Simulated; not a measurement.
All-electron atom: La43+ in [Ne] 3s2 3p1 4s1 (not the ground configuration). Method: scalar-relativistic Kohn-Sham, r2SCAN, spin-unpolarised, spherical densities, finite nucleus; meta-GGA in the generalised Kohn-Sham scheme; Fermi nuclear charge, rms radius 4.855 fm; computed with a radial shooting solver on a logarithmic mesh with Libxc functionals.

Unscreened Slater integrals over Kohn-Sham orbitals (eV).

integral    value
F0(4s,4s)  50.932
F0(4s,3p)  62.351
G1(4s,3p)  6.5764
F0(4s,3s)  61.925
G0(4s,3s)  5.0244
F0(4s,2p)  71.632
G1(4s,2p)  4.1104
F0(3p,3p)  98.604
F2(3p,3p)  49.495
F0(3p,3s)  96.871
G1(3p,3s)  62.510
F0(3p,2p)  130.24
F2(3p,2p)  33.661
G0(3p,2p)  13.399
G2(3p,2p)  14.842
F0(3s,3s)  95.497
F0(3s,2p)  124.93
G1(3s,2p)  13.067
F0(2p,2p)  267.78
F2(2p,2p)  127.28

Derived for the open shells (J is the average intra-shell exchange parameter used in DFT+U). 3p: J = F2/5 = 9.899 eV.

Cost: the run behind this needed 0.05 s of wall time on one thread of Intel Xeon Platinum 8375C. The host was shared with other jobs, which can slow a run.
